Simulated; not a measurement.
`C[SiH](F)B[SiH3]` + H₂O → `OB[SiH3]` + `C[SiH2]F` at 400 K and 1 bar (formal hydrolysis of a B–Si bond).

Calculated with an electronic-structure code (gas phase, PBE0-D4/def2-TZVP geometries, no zero-point term in ΔE). CCSD(T)/CBS adds triple-zeta CCSD(T) − MP2 to the extrapolated MP2 energy (def2 sets, frozen cores). This one scheme is used for every species. One conformer a species, not always the lowest.

| species | CCSD(T)/CBS energy (Eh) | H − E (kJ/mol) | S (J/(mol·K)) |
| --- | --- | --- | --- |
| `C[SiH](F)B[SiH3]` | -745.64129 | 264.4 | 442.2 |
| H₂O | -76.37941 | 69.8 | 198.6 |
| `OB[SiH3]` | -392.07510 | 161.0 | 321.7 |
| `C[SiH2]F` | -430.00374 | 171.0 | 310.0 |

H − E and S are ideal-gas, rigid-rotor, harmonic terms from PBE0-D4/def2-TZVP, for one conformer and one mirror image of each species. 1 Eh = 2625.50 kJ/mol, R = 8.31446 J/(mol·K).

Q: By hand: ΔE, ΔH, ΔS and ΔG.

A: ΔE = (-392.07510) + (-430.00374) − (-745.64129) − (-76.37941) = -0.05814 Eh = -152.6 kJ/mol. Δ(H − E) = 161.0 + 171.0 − 264.4 − 69.8 = -2.2, so ΔH = -154.8 kJ/mol. ΔS = 321.7 + 310.0 − 442.2 − 198.6 = -9.1 J/(mol·K). ΔG = -154.8 − 400 × (-9.1)/1000 = -151.2 kJ/mol.

Q: By hand: the equilibrium constant, and the temperature at which ΔG would vanish if ΔH and ΔS stayed fixed.

A: log₁₀ K = −ΔG/(RT ln 10) = 19.7. ΔG = 0 at ΔH/ΔS = 17011 K, far beyond where these terms or the molecules hold.

The number of gas molecules stays the same, so ΔS is small and ΔH decides. A doubt of 5 kJ/mol in ΔE shifts log₁₀ K by 0.7 here. Other conformers and mirror images would add mixing entropy, several J/(mol·K) or more a flexible species. Modes under 60 cm⁻¹, often nearly free rotors, make the harmonic entropy too high. These are equilibria of isolated gas molecules and say nothing of rates. Largest T1 diagnostic: 0.014 (customary marks: 0.02 for closed shells, 0.045 for open ones).

Wall-clock times of runs on species here (3 to 13 atoms): PBE0-D4/def2-TZVP relaxation (4 runs), 0.8 to 43 s each; PBE0-D4/def2-TZVP vibrational analysis (4 runs), 0.8 s to 1.9 min each. They ran on 2 to 4 threads of AMD EPYC 7R13 or Arm Neoverse V1 (where recorded). Some hosts were shared, so the times are rough. The program was a development build.
